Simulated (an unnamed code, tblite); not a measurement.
Removing and adding an electron: Cu(PMe2H)H (C₂H₈CuP). Total charge 0; singlet. Geometry: PBE-D4/def2-SVP. The unnamed code, gas phase; energy differences of separate SCF runs; the oxidised species was run as a doublet alone; the reduced species was run as a doublet alone.

```xyz
12

Cu   -0.652   -0.346   -2.322
P     0.207    0.318   -0.405
C    -1.002    0.922    0.857
C     1.200   -0.940    0.517
H     1.134    1.416   -0.414
H    -1.555    1.789    0.445
H    -0.507    1.217    1.804
H    -1.734    0.116    1.060
H     0.561   -1.826    0.705
H     2.053   -1.262   -0.112
H     1.580   -0.549    1.482
H    -1.284   -0.856   -3.616
```

The xTB rows come from tblite.

```tsv
level	−HOMO (eV)	vertical IE (eV)	−LUMO (eV)	vertical EA (eV)	HOMO–LUMO gap (eV)	IE − EA (eV)	remarks
GFN1-xTB	10.51	13.43	6.74	3.93	3.76	9.50	–
GFN2-xTB	7.97	12.53	5.46	2.78	2.51	9.75	–
PBE-D4/def2-TZVP	4.84	8.16	1.21	–	3.63	–	–
PBE-D4/def2-TZVPD	4.86	–	1.44	-0.36	3.42	–	HOMO above zero (-1 doublet)
r2SCAN-D4/def2-TZVP	4.92	8.05	0.94	–	3.98	–	–
r2SCAN-D4/def2-TZVPD	4.93	–	1.14	-0.50	3.79	–	HOMO above zero (-1 doublet)
PBE0-D4/def2-TZVP	5.87	7.99	0.38	–	5.49	–	–
PBE0-D4/def2-TZVPD	5.89	–	0.69	-0.52	5.19	–	HOMO above zero (-1 doublet)
```

   A HOMO above zero means that the electron is unbound at that level or that self-interaction error raises the level; the energy of removing that electron tells which. Raw xTB energy differences between charge states are shifted by several eV; the methods need an empirical correction for them. A negative affinity means that the extra electron isn't bound; its size then hangs on the basis.

Run times (inputs of 12 atoms), wall time on Arm Neoverse V1: r2SCAN-D4/def2-TZVPD single point in the unnamed code (2 runs), 5.5 to 36 s each on 4 threads. The times give a sense of scale. The hosts were shared, and the unnamed code was a development build.
